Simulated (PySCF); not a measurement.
Species: C9H10O.
Geometry (PBE0-D3(BJ)/def2-SVP, Å), atoms numbered from 1 in this order:
```
atom  x, y, z in Å
C1     4.892    0.244   -0.372
C2     3.449    0.105   -0.459
C3     2.239   -0.003   -0.522
C4     0.836   -0.152   -0.629
C5    -0.122    0.343    0.199
C6    -1.429   -0.060   -0.301
O7    -2.528    0.320    0.363
C8    -3.752   -0.098   -0.175
C9    -1.295   -0.802   -1.433
C10    0.162   -0.923   -1.736
H11    5.201    0.546    0.641
H12    5.400   -0.704   -0.610
H13    5.264    1.006   -1.076
H14    0.034    0.945    1.094
H15   -4.544    0.293    0.476
H16   -3.894    0.293   -1.198
H17   -3.819   -1.200   -0.209
H18   -2.086   -1.245   -2.035
H19    0.514   -1.970   -1.747
H20    0.433   -0.502   -2.721
```

Method: TDDFT CAM-B3LYP/def2-SVPD, vertical, gas phase, core orbitals frozen in the response in PySCF 2.14.0, density-fitted response routines.

Kohn–Sham orbitals with the atoms that hold most of them (Löwdin shares over 4%, at most four atoms; ? is withheld):

```json
{"orbital": "LUMO+2", "ε (eV)": "1.47", "atoms": "C8 25%, C1 11%, H17 9%, H16 9%"}
{"orbital": "LUMO+1", "ε (eV)": "1.29", "atoms": "C1 21%, C2 14%, C3 9%, C8 6%"}
{"orbital": "LUMO", "ε (eV)": "0.13", "atoms": "?"}
{"orbital": "HOMO", "ε (eV)": "-6.96", "atoms": "?"}
{"orbital": "HOMO-1", "ε (eV)": "-8.55", "atoms": "O7 22%, C5 14%, C6 10%, C2 10%"}
{"orbital": "HOMO-2", "ε (eV)": "-8.72", "atoms": "C2 37%, C3 37%, C1 8%, C4 6%"}
{"orbital": "HOMO-3", "ε (eV)": "-10.20", "atoms": "C3 25%, C4 20%, C2 16%, C5 10%"}
```

(1) Give the leading atoms of the LUMO.

(2) Give the leading atoms of the HOMO.

(3) The HOMO–LUMO gap is 7.09 eV. Where does the response calculation put the lowest singlet, and from which orbitals?

(4) Give energy, strength and leading configuration of S1, S2, S3 and S4, and follow the Löwdin shares of the leading atoms from the occupied to the empty orbital.

Answers

(1) C5 (bonded to 2 C and H) 20%; C4 (bonded to 3 C) 19%; C2 (bonded to 2 C) 11%; C9 (bonded to 2 C and H) 11%.

(2) C9 (bonded to 2 C and H) 26%; C4 (bonded to 3 C) 13%; C6 (bonded to 2 C and O) 12%; C2 (bonded to 2 C) 12%.

(3) S1 is at 4.38 eV (f = 0.272), 2.71 eV below the gap, made of HOMO→LUMO (96%). Without the coupling terms of the response equations the lowest excitation would equal the gap.

(4) 
- S1 (4.38 eV, f 0.272), HOMO→LUMO (96%): C9 26% → 11%, C4 13% → 19%, C5 at most 13% → 20%
- S2 (5.17 eV, f 0.0001), HOMO-2→LUMO (93%): C2 37% → 11%, C3 37% → at most 11%, C5 at most 6% → 20%, C4 6% → 19%
- S3 (5.69 eV, f 0.0070), HOMO→LUMO+1 (73%): C9 26% → at most 6%, C4 13% → at most 6%, C1 at most 13% → 21%, C2 12% → 14%
- S4 (5.83 eV, f 0.150), HOMO-1→LUMO (88%): O7 22% → at most 11%, C5 14% → 20%, C4 at most 11% → 19%

Hardware: one thread of an Arm Neoverse N1 (shared host). Cost: 5.5 min of wall time.

One conformer stands for the species.
